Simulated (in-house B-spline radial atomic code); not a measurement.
The einsteinium ion Es⁶⁺: [Rn] 5f7

Method: Dirac-Kohn-Sham BLYP, spherical fractional occupations, Fermi nucleus of rms radius 5.85048 fm. Calculated with a B-spline radial code for spherical atoms.

Z_r = [3n² - l(l+1)]/(2<r>); Z_e = n√(-2ε); the last column is Slater's effective charge. Values are occupation-weighted means over j. An effective charge above Z reflects the relativistic contraction of the inner shells.

```
shell  electrons   ε (eV)  <r> (bohr)     Z_r     Z_e  Slater
   1s          2  -138680      0.0122  122.91  100.96   98.70
   2s          2   -26723     0.05032  119.25   88.64   94.85
   2p          6   -22177     0.04773  104.75   80.75   94.85
   3s          2  -6966.2      0.1315  102.66   67.88   87.75
   3p          6  -5701.8      0.1363   91.73   61.41   87.75
   3d         10  -4490.7      0.1262   83.20   54.50   77.85
   4s          2  -1912.3      0.2839   84.54   47.42   71.25
   4p          6  -1493.3      0.3065   75.05   41.91   71.25
   4d         10  -1046.4      0.3198   65.66   35.08   59.85
   4f         14  -626.99      0.3105   57.98   27.15   48.45
   5s          2  -504.58      0.5774   64.95   30.45   41.35
   5p          6  -367.84      0.6474   56.38   26.00   41.35
   5d         10  -217.24      0.7498   46.01   19.98   27.85
   6s          2  -135.67       1.214   44.46   18.95   15.30
   6p          6  -98.963       1.441   36.79   16.18   15.30
   5f          7  -85.871      0.9923   31.75   12.56   18.90
```

The least bound orbital is 5f7/2 at -84.9 eV, while the most diffuse is 6p3/2 (<r> = 1.503 bohr against 1.001 bohr): energy order and size order differ.

Spin-orbit splittings of the orbital energies (j = l + 1/2 above j = l - 1/2 when positive): 2p 5550 eV, 3p 1303 eV, 3d 252.3 eV, 4p 352.3 eV, 4d 62.9 eV, 4f 17.37 eV, 5p 91.22 eV, 5d 13.77 eV, 6p 18.03 eV, 5f 2.259 eV.

For the 1s electron the small component carries 15.1 % of the norm, the zero-frequency Breit interaction raises the level by 663.7 eV, self-energy by 475.9 eV, and vacuum polarisation lowers it by 133.1 eV.

The density falls to 0.001 bohr⁻³ at 2.988 bohr; Σ<r²> = 39.184 bohr² gives, by the non-relativistic formula and without the paramagnetism of open shells, a Langevin diamagnetic susceptibility of -31.03×10⁻⁶ cm³/mol.

Timing: the calculation behind this needed 2.7 s (wall time) on one thread (processor not recorded).
